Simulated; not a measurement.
The numbers below are computed, except where a source is named.
Question: The astatine ion At2+, 83 electrons, occupied as [Xe] 4f14 5d9 6s2 6p4 (not the ground configuration). Code: a radial shooting solver on a logarithmic mesh with Libxc functionals. Model: Dirac Kohn-Sham, LDA (Slater exchange, Perdew-Wang correlation), spin-unpolarised, spherical densities, point nucleus; open shells fill j = l - 1/2 first. Some entries of the table are withheld. Estimate them.

orbital,occ.,eigenvalue (eV),r(max) (bohr),<r^2> (bohr^2)
1s1/2,2,(1),0.009296,0.0003252
2s1/2,2,-17357.27,0.05456,0.004855
2p1/2,2,-16694.74,0.03965,0.003397
2p3/2,4,-14096.73,0.04772,0.004573
3s1/2,2,-4253.261,0.1536,0.03144
3p1/2,2,-3953.141,0.1428,0.02846
3p3/2,4,-3367.534,0.1591,0.03473
3d3/2,4,-2878.431,0.1230,0.02634
3d5/2,6,-2755.231,0.1274,0.02803
4s1/2,2,-1020.285,0.3440,0.1491
4p1/2,2,(2),0.3409,0.1504
4p3/2,4,(3),0.3735,0.1806
4d3/2,4,-528.8766,0.3632,0.1848
4d5/2,6,-501.5526,0.3730,0.1950
4f5/2,6,-223.2048,0.3249,(4)
4f7/2,8,-216.6994,0.3293,(5)
5s1/2,2,-210.8766,0.7356,0.6925
5p1/2,2,-163.5774,(6),0.7762
5p3/2,4,-133.1527,(7),0.9420
5d3/2,4,-65.4846,0.9438,1.342
5d5/2,5,-61.3811,0.9712,1.429
6s1/2,2,-39.4151,1.665,3.809
6p1/2,2,-27.6170,1.870,5.041
6p3/2,2,-23.4500,2.084,6.237
7s1/2,0,-11.4596,3.904,(8)
5f5/2,0,-6.2823,2.416,14.34
5f7/2,0,-6.1964,2.510,14.93

Answer: 
(1) 1s1/2 eigenvalue (eV): -95710.56
(2) 4p1/2 eigenvalue (eV): -888.7395
(3) 4p3/2 eigenvalue (eV): -742.2051
(4) 4f5/2 <r^2> (bohr^2): 0.2042
(5) 4f7/2 <r^2> (bohr^2): 0.2099
(6) 5p1/2 r(max) (bohr): 0.7654
(7) 5p3/2 r(max) (bohr): 0.8398
(8) 7s1/2 <r^2> (bohr^2): 19.69

Run time: the run behind this took 0.19 s of wall time on one thread (processor not recorded).
